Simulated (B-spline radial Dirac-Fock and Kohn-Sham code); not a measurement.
**Radiative decay of the 1s hole in Md⁷⁺**

System: mendelevium as Md⁷⁺, [Rn] 5f8.

Method: one-electron (LDA, Dirac) transition rates at Dirac-Fock energies. Computed with an atomic code on a B-spline grid.

| line | multipole | energy (eV) | width (meV) | share (%) |
| --- | --- | --- | --- | --- |
| K-L1 | M1 | 117122.3 | 312 | 0.237 |
| Kα2 | E1 | 118082.0 | 40200 | 30.5 |
| Kα1 | E1 | 124163.9 | 61300 | 46.5 |
| K-M1 | M1 | 138070.9 | 101 | 0.0766 |
| Kβ3 | E1 | 138508.7 | 7080 | 5.38 |
| Kβ1 | E1 | 139955.0 | 14300 | 10.9 |
| Kβ5'' | E2 | 140626.2 | 307 | 0.233 |
| Kβ5' | E2 | 140898.8 | 330 | 0.250 |
| K-N1 | M1 | 143488.2 | 30.5 | 0.0232 |
| Kβ2'' | E1 | 143692.0 | 1820 | 1.38 |
| Kβ2' | E1 | 144089.9 | 3880 | 2.95 |
| K-N4 | E2 | 144408.8 | 96.8 | 0.0735 |
| K-N5 | E2 | 144479.0 | 105 | 0.0795 |
| K-O2 | E1 | 145132.2 | 482 | 0.366 |
| K-O3 | E1 | 145235.7 | 1030 | 0.784 |
| K-O4 | E2 | 145365.7 | 23.5 | 0.0179 |
| K-O5 | E2 | 145381.5 | 25.3 | 0.0192 |
| K-P2 | E1 | 145503.6 | 105 | 0.0797 |
| K-P3 | E1 | 145526.1 | 221 | 0.168 |

The listed lines hold 100.0 % of the radiative rate. The radiative width is 132 eV in the length form and 135 eV in the velocity form; the two differ because the transition energies are not eigenvalue differences of the potential that gave the orbitals. Kα2/Kα1 is 0.656 and Kβ/Kα is 0.295.
